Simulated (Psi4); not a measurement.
Psi4 was given this input:
```
memory 2 GB

molecule {
1 2
  Si   -0.00000000   -0.00000000   -0.54024550
  O     0.00000000    0.00000000    0.94542963
}

set basis def2-svp
set reference uks

energy('r2scan')
print_variables()
```

Task: What <S^2> does R2SCAN/def2-SVP run with Psi4 give?

Result: 0.759

Task: What number of basis functions does R2SCAN/def2-SVP give?

Result: 32

Task: What nuclear repulsion energy does R2SCAN/def2-SVP give?

Result: 39.8929 Eh

The <S^2> belongs to the state on which the SCF converged, which isn't shown to be the lowest. The number of basis functions follows from the elements and the basis set, and the nuclear repulsion energy from the geometry alone.
